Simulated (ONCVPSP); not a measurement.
# Plane-wave convergence, ONCV potential for Bk (Z = 97)

* Element: berkelium
* Generator: ONCVPSP 4.0.1
* Type: optimised norm-conserving Vanderbilt (ONCV)
* Functional: PBEsol
* Relativity: scalar-relativistic
* Frozen core: [Xe] 4f14 5d10 5f8
* Valence charge: 11
* Reference configuration: 6s2 6p6 6d1 7s1 (charge +1)
* Partial waves: 6s+7s: rc 2.00 bohr, ncon 4, nbas 8, qcut 7 1/bohr, 2 projectors; 6p: rc 2.30 bohr, ncon 4, nbas 7, qcut 4.9 1/bohr, 3 projectors, debl 3.9 Ha; 6d: rc 2.45 bohr, ncon 3, nbas 8, qcut 3.7 1/bohr, 1 projector
* Local potential: polynomial inside 1.95 bohr (lpopt 3, dvloc0 0 Ha)
* Core correction: none

Task: For each optimised wave give the share of its norm inside rc, the residual kinetic energy above qcut (Ha) and the cutoffs (Ha) for errors of 10, 1, 0.1 and 0.01 mHa per electron.

Result:

| wave | norm inside rc | residual KE | 10 mHa | 1 mHa | 0.1 mHa | 0.01 mHa |
| --- | --- | --- | --- | --- | --- | --- |
| 6s | 0.937 | 1.7e-07 | 12.7 | 16.1 | 18.9 | 21.2 |
| 7s | 0.070 | 2.2e-07 | 10.7 | 15.0 | 18.4 | 21.0 |
| 6p | 0.879 | 4.9e-05 | 4.3 | 6.1 | 11.2 | 25.5 |
| p projector 2 | 0.126 | 8.5e-04 | 6.2 | 11.8 | 33.0 | 39.4 |
| p projector 3 | 0.094 | 4.5e-02 | 14.4 | 36.1 | 45.9 | 51.0 |
| 6d | 0.449 | 1.5e-04 | 4.3 | 5.8 | 7.5 | 22.6 |

The occupied waves need 16 Ha and 19 Ha for 1 and 0.1 mHa.

The ONCVPSP run behind this took 5.3 s of wall time on one thread (processor not recorded).
